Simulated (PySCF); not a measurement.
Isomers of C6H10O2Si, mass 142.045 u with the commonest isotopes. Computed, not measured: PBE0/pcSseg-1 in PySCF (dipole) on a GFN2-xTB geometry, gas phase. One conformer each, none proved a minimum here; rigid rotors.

Task: Order these by rotational constant B, smallest first.
A. `[CH2:1]=[C:2]1[O:3][SiH2:4][CH2:5][CH:6]=[CH:7][C@@H:8]1[OH:9]` with C7–C8–O9–H 43°, C1–C2–O3–Si4 -174°, C2–O3–Si4–C5 -52°, O3–Si4–C5–C6 7°, Si4–C5–C6–C7 37°
B. `[CH3:1][C:2](=[O:3])[O:4][SiH:5]1[CH2:6][CH:7]=[CH:8][CH2:9]1` with C1–C2–O4–Si5 178°, C2–O4–Si5–C6 174°
C. `[CH3:1][O:2][c:3]1[cH:4][cH:5][c:6]([SiH2:7][CH3:8])[o:9]1` with C1–O2–C3–C4 178°, C5–C6–Si7–C8 -19°

Result: C (735.0 MHz), B (816.6 MHz), A (1467 MHz).

Task: Order these by rotational constant C, largest first.
A. `[CH3:1][O:2][c:3]1[cH:4][cH:5][c:6]([SiH2:7][CH3:8])[o:9]1` with C1–O2–C3–C4 178°, C5–C6–Si7–C8 -19°
B. `[CH3:1][C:2](=[O:3])[O:4][SiH:5]1[CH2:6][CH:7]=[CH:8][CH2:9]1` with C1–C2–O4–Si5 178°, C2–O4–Si5–C6 174°
C. `[CH2:1]=[C:2]1[O:3][SiH2:4][CH2:5][CH:6]=[CH:7][C@@H:8]1[OH:9]` with C7–C8–O9–H 43°, C1–C2–O3–Si4 -174°, C2–O3–Si4–C5 -52°, O3–Si4–C5–C6 7°, Si4–C5–C6–C7 37°

Result: C (1149 MHz), B (739.5 MHz), A (617.3 MHz).

Task: Order these by rotational constant A, largest first.
A. `[CH3:1][C:2](=[O:3])[O:4][SiH:5]1[CH2:6][CH:7]=[CH:8][CH2:9]1` with C1–C2–O4–Si5 178°, C2–O4–Si5–C6 174°
B. `[CH2:1]=[C:2]1[O:3][SiH2:4][CH2:5][CH:6]=[CH:7][C@@H:8]1[OH:9]` with C7–C8–O9–H 43°, C1–C2–O3–Si4 -174°, C2–O3–Si4–C5 -52°, O3–Si4–C5–C6 7°, Si4–C5–C6–C7 37°
C. `[CH3:1][O:2][c:3]1[cH:4][cH:5][c:6]([SiH2:7][CH3:8])[o:9]1` with C1–O2–C3–C4 178°, C5–C6–Si7–C8 -19°

Result: C (3387 MHz), A (3295 MHz), B (2012 MHz).

```json
{"SMILES": "C=C1O[SiH2]CC=C[C@@H]1O", "point group": "C1", "Ia (u·Å²)": "251.17", "Ib (u·Å²)": "344.50", "Ic (u·Å²)": "439.94", "κ": "-0.26", "μa (D)": "1.31", "μb (D)": "2.88", "μc (D)": "0.45"}
{"SMILES": "CC(=O)O[SiH]1CC=CC1", "point group": "C1", "Ia (u·Å²)": "153.39", "Ib (u·Å²)": "618.85", "Ic (u·Å²)": "683.42", "κ": "-0.94", "μa (D)": "0.15", "μb (D)": "1.63", "μc (D)": "0.84"}
{"SMILES": "COc1ccc([SiH2]C)o1", "point group": "C1", "Ia (u·Å²)": "149.22", "Ib (u·Å²)": "687.63", "Ic (u·Å²)": "818.72", "κ": "-0.92", "μa (D)": "0.04", "μb (D)": "0.57", "μc (D)": "0.24"}
```

Timing: 3 timed runs behind this (PBE0/pcSseg-1 NMR shielding; inputs of 19 atoms) took 56 s to 2.7 min of wall time each, on one thread of various Arm Neoverse and Intel Xeon processors. The hosts were shared with other jobs.
